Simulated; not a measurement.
Reaction (formal exchange of groups at the Sn–O bond): `C[O][SnH]([F])[O]C` + `CNc1ccccc1` → `C[NH][SnH]([F])[O]C` + `COc1ccccc1`

Program: an electronic-structure code. Geometries: PBE0-D4/def2-TZVP. ΔE: electronic, gas phase. CCSD(T)/CBS is the MP2 limit (def2-TZVPP, def2-QZVPP) plus CCSD(T) − MP2 in def2-TZVPP, frozen cores. def2 core potentials past Kr. For Sn outer-core shells are correlated without core-valence functions, which leaves a few kJ/mol of doubt a bond. Each species was taken in one conformer, which may not be the lowest.

```json
{"species": "`C[O][SnH]([F])[O]C`", "MP2/CBS(def2) energy (Eh)": "-544.44666"}
{"species": "`CNc1ccccc1`", "MP2/CBS(def2) energy (Eh)": "-326.37746"}
{"species": "`C[NH][SnH]([F])[O]C`", "MP2/CBS(def2) energy (Eh)": "-524.56860"}
{"species": "`COc1ccccc1`", "MP2/CBS(def2) energy (Eh)": "-346.23945"}
```

Q: Work out ΔE.

A: ΔE = (-524.56860) + (-346.23945) − (-544.44666) − (-326.37746) = 0.01607 Eh = +42.2 kJ/mol. CCSD(T)/CBS gives +38.4 kJ/mol.

Largest T1 diagnostic among the species: 0.014.

Wall times of runs on species here (13 to 17 atoms): PBE0-D4/def2-TZVPP single point (4 runs), 2.5 to 12 s each; PBE0-D4/def2-TZVP vibrational analysis, 4.5 min. They ran on one NVIDIA H100 GPU, with 2 threads of AMD EPYC 7R13. The hosts and some GPUs were shared, so the times are rough. The program was a development build.
